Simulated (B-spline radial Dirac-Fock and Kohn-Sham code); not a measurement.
**Ionisation of each subshell: Lr⁶²⁺**

System: lawrencium as Lr⁶²⁺, configuration [Kr] 4d5; nuclear rms radius 5.9465 fm (A = 266).

Calculated with a radial atomic solver, using ΔSCF Dirac-Fock with Breit, self-energy and vacuum polarisation, finite nucleus, configuration average. No correlation. Energies are counted from the vacuum level.

All terms are in eV, carry their sign (relaxation lowers the binding energy) and add up to the binding energy; ⟨r⟩ is the mean radius of the orbital in the initial state.

```
subshell  −ε (Koopmans)  relaxation    Breit  self-energy  vacuum polarisation  binding energy  ⟨r⟩ (bohr)
      1s       157827.8      -76.91  -721.75      -550.71               164.84        156643.3       0.011
      2s        33961.5      -31.24   -97.56       -98.18                29.01         33763.5       0.047
   2p1/2        32987.1      -37.74  -160.02       -15.15                 5.24         32779.4       0.037
   2p3/2        26144.3      -29.38   -77.64        -9.22                -0.78         26027.3       0.049
      3s        11533.3       -8.47   -22.01       -23.59                 7.09         11486.3       0.122
   3p1/2        11094.8       -9.77   -35.48        -4.35                 1.44         11046.6       0.114
   3p3/2         9414.8       -7.29   -16.77        -2.75                -0.25          9387.8       0.134
   3d3/2         8757.1       -9.76   -15.31         1.23                -0.28          8733.0       0.115
   3d5/2         8442.1       -8.83   -10.50         0.48                -0.26          8423.0       0.120
      4s         5337.3       -1.38    -7.24        -7.70                 2.33          5323.3       0.248
   4p1/2         5128.6       -1.57   -11.32        -1.40                 0.49          5114.8       0.243
   4p3/2         4571.7       -1.16    -5.24        -0.93                -0.08          4564.3       0.272
      4d         4215.0       -1.27    -3.66         0.22                -0.09          4210.2       0.267
```

For the deepest level, K (1s), the Breit terms make up -0.461 % of the binding energy, QED -0.246 % and orbital relaxation -0.049 %.

Spin-orbit splittings: 2p 6752.1 eV, 3p 1658.9 eV, 3d 310.0 eV, 4p 550.5 eV.

Going to the tabulated ground configuration of the next ion removes an electron from N4,5 (4d), computed at 4210.2 eV. NIST lists 4165 ± 15 eV as the ionisation energy of this species (theoretical), -45.16 eV from the computed value. Where a p, d or f shell is open in either ion the computed value averages over both j values and all terms, while the table refers to the lowest levels; that difference holds spin-orbit splitting (largest in heavy or highly charged ions), term energies where several electrons share open shells, and correlation, and it can reach 10 % or more.
